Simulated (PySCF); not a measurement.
# Hs⁶²⁺ (hassium, charge +62): UHF calculation

Configuration: [Kr] 4d10, closed-shell 1S. All numbers are calculated (PySCF 2.14, no relativity, point nucleus, in an even-tempered Gaussian basis (17 s from 10 bohr⁻², ratio 2.5; 11 p from 13 bohr⁻², ratio 2.5; 8 d from 13 bohr⁻², ratio 2.5; 4 f from 62 bohr⁻², ratio 2.7; 3 g from 93 bohr⁻², ratio 2.7)).

| Property | Result |
| --- | --- |
| Total energy | -34566.552498 hartree |
| One-electron energy | -40921.4972 hartree |
| Hartree (Coulomb) energy | 6772.1364 hartree |
| Exchange energy | -417.1916 hartree |
| Kinetic energy | 34581.01919 hartree |
| ⟨S²⟩ | 0.0000 |
| ⟨L²⟩ | 0.000 |
| Sum of ⟨r⟩ | 7.459 bohr |
| Sum of ⟨r²⟩ | 1.806 bohr² |
| Density at the nucleus (Gaussians lack the cusp) | 902000 bohr⁻³ |

| shell | electrons | mean orbital energy (eV) | rms radius, mean of both spins (bohr) |
| --- | --- | --- | --- |
| 1s | 2 | -144381.4 | 0.0162 |
| 2s | 2 | -28890.8 | 0.0629 |
| 2p | 6 | -28171.7 | 0.0539 |
| 3s | 2 | -10167.1 | 0.151 |
| 3p | 6 | -9814.8 | 0.143 |
| 3d | 10 | -9173.4 | 0.123 |
| 4s | 2 | -4826.6 | 0.297 |
| 4p | 6 | -4659.0 | 0.292 |
| 4d | 10 | -4353.9 | 0.277 |

A non-relativistic calculation at this Z misses sizeable relativistic shifts. Spin-orbit coupling, which splits the p, d and f shells strongly at this Z, is absent.

Spin-orbit constants ζ (cm⁻¹) from the X2C one-electron operator on these orbitals (non-relativistic here): bare nucleus, nucleus screened by l(l+1)(2l+1)/3 electrons, and screened by the Breit-Pauli mean field of the electrons.

```tsv
shell	bare	screened nucleus	mean field
2p	20830000	20450000	20240000
3p	4717000	4630000	4574000
3d	1172000	1063000	1046000
4p	1543000	1514000	1496000
4d	366900	332900	327600
```
